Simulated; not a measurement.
Reactions of CH4BrFSn, SMILES `F[CH2][SnH2][Br]`.

Gas-phase electronic energies from the program, PBE0-D4/def2-TZVP geometries. CCSD(T)/CBS is the MP2 limit (def2-TZVPP, def2-QZVPP) plus CCSD(T) − MP2 in def2-TZVPP, frozen cores. This one scheme is used for every species, atoms too. Functionals use def2-TZVPP. Open shells (•) are unrestricted, without spin–orbit coupling. Spin–orbit coupling would lower the free atoms: a little for C, F; clearly for Br; strongly for Sn. Elements past krypton have def2 core potentials. For Br, Sn outer-core shells are correlated without core-valence functions, so the limit isn't a true one: a few kJ/mol of doubt a bond, and 10 to 20 or more in all where bonds break to atoms. Scalar relativity is left out up to krypton. Each species was taken in one conformer, which may not be the lowest.

```tsv
reaction	ωB97X-V (kJ/mol)	CCSD(T)/CBS(def2) (kJ/mol)
`F[CH2][SnH2][Br]` + HCl → `[Cl][SnH2][Br]` + `CF`	-125	-124
`F[CH2][SnH2][Br]` → Br• + C• + F• + 4 H• + Sn•	2385	2393
`F[CH2][SnH2][Br]` → `[CH2]F`• + `[Br][SnH2]`•	272	281
`F[CH2][SnH2][Br]` + BH₃ → `[BH2][SnH2][CH2]F` + HBr	116	116
`F[CH2][SnH2][Br]` + H–F → `F[CH2][SnH2][F]` + HBr	43	55
`F[CH2][SnH2][Br]` → `[CH]F` + `[Br][SnH3]`	367	368
`F[CH2][SnH2][Br]` + CH₃OH → `C[O][SnH2][Br]` + `CF`	-59	-61
`F[CH2][SnH2][Br]` + H₂S → `F[CH2][SnH2][SH]` + HBr	46	46
`F[CH2][SnH2][Br]` + NH₃ → `[NH2][SnH2][Br]` + `CF`	-31	-30
`F[CH2][SnH2][Br]` + SiH₄ → `F[CH2][SnH2][SiH3]` + HBr	82	81
```

Largest T1 diagnostic: 0.018, for `[CH]F`.

Wall times of runs on species here (2 to 11 atoms): PBE0-D4/def2-TZVPP single point (21 runs), 0.15 to 6 s each; PBE0-D4/def2-TZVP relaxation (21 runs), 0.6 to 76 s each; PBE0-D4/def2-TZVP vibrational analysis (19 runs), 1.2 s to 2.5 min each; MP2/def2-QZVPP single point (9 runs), 7 to 26 s each. They ran on 2 to 4 threads of various AMD EPYC, Arm Neoverse and Intel Xeon processors (where recorded). Some hosts were shared, and the program was a development build.
